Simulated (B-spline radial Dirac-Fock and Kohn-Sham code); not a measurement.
# Ionisation of each subshell: Po³⁷⁺

System: Po³⁷⁺, [Kr] 4d10 4f1; nuclear rms radius 5.5628 fm (A = 209).

Input file task.json (cfg lists n, l and occupation; rrms is the nuclear radius in fm):

```json
{"items": [{
  "Z": 84,
  "q": 37,
  "cfg": [[1, 0, 2], [2, 0, 2], [2, 1, 6], [3, 0, 2], [3, 1, 6], [3, 2, 10], [4, 0, 2], [4, 1, 6], [4, 2, 10], [4, 3, 1]],
  "A": 209,
  "rrms": 5.5628,
  "do": ["binding"]
}]}
```

Command: `python xray_run.py task.json out`

Model: relaxed Dirac-Fock hole states (ΔSCF) with Breit and QED corrections and a finite nucleus. Program: a radial atomic solver. Electron correlation is not included. Energies are counted from the vacuum level.

All terms are in eV, carry their sign (relaxation lowers the binding energy) and add up to the binding energy; ⟨r⟩ is the mean radius of the orbital in the initial state.

```csv
subshell,−ε (Koopmans),relaxation,Gaunt,retardation,self-energy,vacuum polarisation,binding energy,⟨r⟩ (bohr)
K (1s),95234.7,-71.55,-388.35,36.85,-238.41,52.56,94625.9,0.016
L1 (2s),18575.5,-32.93,-45.90,3.52,-36.74,7.70,18471.1,0.065
L2 (2p1/2),17882.1,-38.08,-77.62,8.01,-1.76,0.62,17773.3,0.053
L3 (2p3/2),15423.8,-33.59,-51.69,11.64,-3.15,-0.25,15346.7,0.062
M1 (3s),5708.9,-10.80,-9.25,0.69,-8.68,1.79,5682.6,0.167
M2 (3p1/2),5399.1,-11.88,-15.51,1.37,-0.62,0.16,5372.6,0.158
M3 (3p3/2),4833.0,-10.22,-10.12,2.36,-0.83,-0.07,4814.1,0.174
M4 (3d3/2),4336.1,-12.69,-6.96,0.62,0.58,-0.08,4317.6,0.151
M5 (3d5/2),4217.8,-12.06,-4.94,0.68,0.27,-0.08,4201.7,0.156
N1 (4s),2369.5,-1.96,-2.69,0.25,-2.56,0.53,2363.1,0.350
N2 (4p1/2),2230.8,-2.07,-4.38,0.43,-0.17,0.05,2224.7,0.347
N3 (4p3/2),2064.5,-1.72,-2.82,0.72,-0.24,-0.02,2060.4,0.373
N4 (4d3/2),1839.1,-1.91,-1.80,0.21,0.16,-0.02,1835.7,0.365
N5 (4d5/2),1805.5,-1.77,-1.24,0.23,0.07,-0.02,1802.8,0.372
"N6,7 (4f)",1548.6,-2.11,-0.17,0.05,0.12,-0.02,1546.5,0.348
```

For the deepest level, K (1s), the Breit terms make up -0.371 % of the binding energy, QED -0.196 % and orbital relaxation -0.076 %.

Spin-orbit splittings: 2p 2426.6 eV, 3p 558.5 eV, 3d 115.8 eV, 4p 164.3 eV, 4d 32.92 eV.

Going to the tabulated ground configuration of the next ion removes an electron from N6,7 (4f), computed at 1546.5 eV. NIST lists 1570 ± 70 eV as the ionisation energy of this species (theoretical), +23.48 eV from the computed value, within the stated uncertainty.
